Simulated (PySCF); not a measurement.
## Excited states of At(5+) (astatine, charge +5)

Ground state [Xe] 4f14 5d10 6s2, ¹S. Calculation: PySCF 2.14, in aug-cc-pVQZ-PP with ECP60MDF; a scalar-relativistic core potential. Vertical excitation energies in eV without spin-orbit coupling; excited terms of each kind are numbered among those the solver found. Frozen: 5s2 5p6.

```csv
term,leading excitation,EOM-EE-CCSD
1 3P°,6s → p,14.540
1 1P°,6s → p,18.578
1 3D,6s → d,33.997
1 3S,6s → s,36.489
1 1D,6s → d,36.906
1 1S,6s → s,37.451
1 3F°,6s → f,38.990
1 1F°,6s → f,39.764
2 3P°,6s → p,42.685
2 1P°,6s → p,42.846
2 3D,6s → d,50.198
2 1D,6s → d,50.376
```

Doubly excited terms such as np² are absent. The solver can miss terms.
